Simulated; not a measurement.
Species: neutral niobium. Configuration: [Ar] 3d10 4s2 4p4 4d4 5s1 5p2 (not the ground configuration). All-electron calculation, Dirac Kohn-Sham, LDA (Slater exchange, Perdew-Wang correlation), spin-unpolarised, spherical densities, finite nucleus; open shells fill j = l - 1/2 first; Fermi nuclear charge, rms radius 4.324 fm. Program: a radial shooting solver on a logarithmic mesh with Libxc functionals.

X-ray form factor f0, the Fourier transform of the density (f0(0) = 41):

| sin(theta)/lambda (1/angstrom) | f0 (electrons) |
|---|---|
| 0.05 | 39.697 |
| 0.1 | 36.933 |
| 0.15 | 34.155 |
| 0.2 | 31.717 |
| 0.25 | 29.540 |
| 0.3 | 27.560 |
| 0.4 | 24.150 |
| 0.5 | 21.422 |
| 0.6 | 19.193 |
| 0.8 | 15.507 |
| 1 | 12.410 |
| 1.25 | 9.454 |
| 1.5 | 7.546 |
| 2 | 5.690 |

Run time: the run behind this needed 0.12 s of wall time on one thread of Arm Neoverse V2. The host was shared with other jobs, which can slow a run.
